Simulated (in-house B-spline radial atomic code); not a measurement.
Radial electron density of Md7+, [Rn] 5f8. Level of theory: scalar-relativistic (X2C) CAM-B3LYP, spin-polarised, spherical fractional occupations, exact exchange averaged over the configuration, Fermi nucleus of rms radius 5.89206 fm; calculated with a radial B-spline atomic code at the basis-set limit.

One-electron X2C: radii and densities carry no picture-change correction, so inner-shell <1/r> comes out high (for 1s by about 2 % at Z = 33, 5 % at 54, 10 % at 75, 30 % at 118) and <r> low.

Columns: r (bohr), 4πr²n(r) (electrons per bohr), bar.

```
0.000198    11.68 ###
0.000245    14.99 ###
0.000304     19.1 ####
0.000377    24.11 #####
0.000468    30.25 #######
 0.00058    37.62 ########
0.000719    46.46 ##########
0.000891    56.89 ############
 0.00111    69.35 ###############
 0.00137    82.93 ##################
  0.0017    98.31 #####################
 0.00211    114.7 #########################
 0.00261    130.8 ############################
 0.00324      146 ###############################
 0.00401      158 ##################################
 0.00497    165.2 ####################################
 0.00617    165.9 ####################################
 0.00764    159.6 ##################################
 0.00948      148 ################################
  0.0117      136 #############################
  0.0146    130.1 ############################
  0.0181    137.7 ##############################
  0.0224    159.7 ##################################
  0.0278    187.9 ########################################
  0.0344    204.5 ############################################
  0.0427    196.8 ##########################################
  0.0529    172.4 #####################################
  0.0656      160 ##################################
  0.0813    177.7 ######################################
   0.101    199.6 ###########################################
   0.125      183 #######################################
   0.155    140.8 ##############################
   0.192    129.8 ############################
   0.238    148.5 ################################
   0.295    135.3 #############################
   0.366    86.65 ###################
   0.454    56.91 ############
   0.562    53.33 ###########
   0.697    45.87 ##########
   0.864     31.6 #######
    1.07    20.93 #####
    1.33    13.04 ###
    1.65    6.145 #
    2.04    1.878 
    2.53   0.3207 
    3.14  0.02704 
    3.89 0.0009458 
    4.82 1.19e-05
```

On this grid the curve has 4 maxima, near 0.00617, 0.0344, 0.101, 0.238 bohr.

The 6p up radial function P(r) = rR(r), positive near the nucleus:

```
r (bohr)         P
0.000304  0.001339
0.000468  0.002314
0.000719  0.004012
 0.00111  0.007084
  0.0017   0.01252
 0.00261   0.02235
 0.00401   0.03979
 0.00617    0.0695
 0.00948    0.1155
  0.0146     0.175
  0.0224    0.2202
  0.0344    0.1834
  0.0529   -0.0101
  0.0813   -0.2621
   0.125   -0.1767
   0.192    0.3083
   0.295    0.2205
   0.454   -0.5253
   0.697   -0.1396
    1.07    0.9258
    1.65    0.8198
    2.53    0.2052
    3.89   0.01118
```

Run time: the calculation behind this took 3.1 s on one thread (processor not recorded).
